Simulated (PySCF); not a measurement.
Job file and geometry (Å, from GFN2-xTB) of an NMR shielding run on `[SiH3]C1([SiH3])C[Se][SiH2]1`, C2H10SeSi3, GIAO PBE0/pcSseg-1 NMR shielding, non-relativistic, gas phase (PySCF 2.14.0, density-fitted response routines); density fitting, a coarse starting grid and PySCF grid level 2 are the driver's defaults:

```
$ OMP_NUM_THREADS=1 python probes_run.py task.json out

{"job": {"kind": "nmr", "xc": "PBE0", "basis": "pcSseg-1"}, "charge": 0, "multiplicity": 1}
Si    -1.253822     1.411710    -0.089708
C     -0.000323    -0.024700    -0.042115
Si     1.692819     0.553352     0.619806
C      0.154683    -0.657589    -1.437634
Se    -0.405317    -2.548193    -1.167340
Si    -0.664782    -1.564051     0.877924
H     -0.732380     2.483735    -0.941251
H     -2.521743     0.940901    -0.653806
H     -1.463685     1.889580     1.276942
H      1.517886     1.030702     1.991567
H      2.642196    -0.562946     0.600155
H      2.207791     1.619132    -0.243895
H     -0.491063    -0.220118    -2.201094
H      1.176137    -0.654373    -1.821805
H      0.193426    -2.152500     1.904430
H     -2.059421    -1.535697     1.316413
```

Question: What does the program print?

Answer: 
```
coarse grid: 61648 points
cycle   1  E = -3351.1757327158  dE = -6.749e-01  |g| = 7.038e-01  |ddm| = 3.880e+00
cycle   2  E = -3351.1711597795  dE =  4.573e-03  |g| = 4.712e-01  |ddm| = 7.677e-01
cycle   3  E = -3351.1990060381  dE = -2.785e-02  |g| = 2.032e-01  |ddm| = 5.928e-01
cycle   4  E = -3351.2096375725  dE = -1.063e-02  |g| = 4.176e-02  |ddm| = 2.405e-01
cycle   5  E = -3351.2100457700  dE = -4.082e-04  |g| = 1.399e-02  |ddm| = 6.403e-02
cycle   6  E = -3351.2100954346  dE = -4.966e-05  |g| = 2.103e-03  |ddm| = 1.688e-02
cycle   7  E = -3351.2100961447  dE = -7.100e-07  |g| = 6.532e-04  |ddm| = 2.801e-03
final grid: 124992 points
cycle   8  E = -3351.2100744614  dE = -4.123e-09  |g| = 8.625e-04  |ddm| = 2.925e-03
cycle   9  E = -3351.2100742716  dE =  1.898e-07  |g| = 1.198e-03  |ddm| = 2.514e-03
cycle  10  E = -3351.2100746821  dE = -4.105e-07  |g| = 9.180e-05  |ddm| = 1.371e-03
cycle  11  E = -3351.2100746843  dE = -2.239e-09  |g| = 2.041e-05  |ddm| = 1.194e-04
cycle  12  E = -3351.2100746844  dE = -1.023e-10  |g| = 7.063e-06  |ddm| = 3.251e-05
converged SCF energy = -3351.2100746844

GIAO shielding tensors (ppm)
atom      isotropic    diamagn.    paramagn.     s11        s22        s33       span
  0 Si     411.570     880.476    -468.906    372.925    390.203    471.582     98.657
  1 C      189.089     259.722     -70.634    141.884    194.381    231.001     89.117
  2 Si     411.211     880.483    -469.272    372.605    389.361    471.666     99.061
  3 C      152.840     246.650     -93.810    135.606    143.192    179.722     44.117
  4 Se    2014.703    3001.864    -987.161   1541.298   1740.693   2762.120   1220.822
  5 Si     366.752     879.121    -512.369    311.856    387.250    401.150     89.294
  6 H       27.782      29.656      -1.874     23.829     26.065     33.453      9.623
  7 H       27.252      29.555      -2.303     23.370     26.379     32.005      8.635
  8 H       27.801      29.557      -1.756     24.017     25.710     33.676      9.659
  9 H       27.781      29.565      -1.784     24.004     25.680     33.660      9.656
 10 H       27.214      29.520      -2.306     23.333     26.373     31.936      8.604
 11 H       27.763      29.676      -1.913     23.822     26.037     33.430      9.608
 12 H       28.358      31.011      -2.653     23.140     28.015     33.920     10.780
 13 H       28.452      31.009      -2.557     23.301     27.956     34.099     10.797
 14 H       26.134      28.618      -2.484     23.176     23.775     31.452      8.276
 15 H       26.080      28.595      -2.515     23.208     23.679     31.353      8.145
```

Relativistic effects, spin–orbit coupling among them, are left out; they matter for Se and for the light atoms bonded to it.

Size and cost of the density-fitted run: 197 basis functions, 40 s wall time on 1 thread of an Arm Neoverse V2, shared host; peak memory 1 GiB.
